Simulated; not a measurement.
Species: Fm56+. Configuration: [Kr] 4d8 (the NIST ground configuration). Method: Dirac Kohn-Sham, BLYP, spin-unpolarised, spherical densities, point nucleus; open shells are shared between the two j in proportion to 2j + 1; computed with a radial shooting solver on a logarithmic mesh with Libxc functionals.

Normalised radial functions P(r) = r R(r) (large component), r in bohr:

```
   r/bohr * 4d5/2 (the largest magnitude, 2.16, reaches the edge; | marks zero)
0.0005648                             *
0.0006368                             *
0.0007179                             *
0.0008095                             *
0.0009054                             *
 0.001021                             *
 0.001151                             *
 0.001298                             *
 0.001463                             *
  0.00165                             *
  0.00186                             *
 0.002097                             *
 0.002365                             *
 0.002645                             *
 0.002982                             *
 0.003362                             *
 0.003791                             *
 0.004274                             *
 0.004819                             *
 0.005434                             *
 0.006127                             *
 0.006908                             *
 0.007726                             *
 0.008711                             *
 0.009822                             *
  0.01107                             |*
  0.01249                             |*
  0.01408                             |*
  0.01587                             |*
   0.0179                             | *
  0.02018                             | *
  0.02257                             |  *
  0.02545                             |   *
  0.02869                             |    *
  0.03235                             |     *
  0.03648                             |       *
  0.04113                             |         *
  0.04637                             |          *
  0.05228                             |            *
  0.05895                             |              *
  0.06593                             |               *
  0.07434                             |                *
  0.08382                             |                *
   0.0945                             |               *
   0.1066                             |             *
   0.1201                             |         *
   0.1355                             |   *
   0.1527                          *  |
   0.1722                   *         |
   0.1926             *               |
   0.2172       *                     |
   0.2448   *                         |
   0.2761  *                          |
   0.3113   *                         |
   0.3509       *                     |
   0.3957            *                |
   0.4461                 *           |
    0.503                     *       |
   0.5626                         *   |
   0.6344                           * |
   0.7153                            *|
   0.8064                             *
   0.9093                             *
```

4d5/2: eigenvalue -3527.0 eV, 1 radial node at r = 0.146 bohr, <r> = 0.282 bohr, 90 % of the charge inside 0.411 bohr.

Timing: the calculation behind this took 0.15 s (wall time) on one thread (processor not recorded).
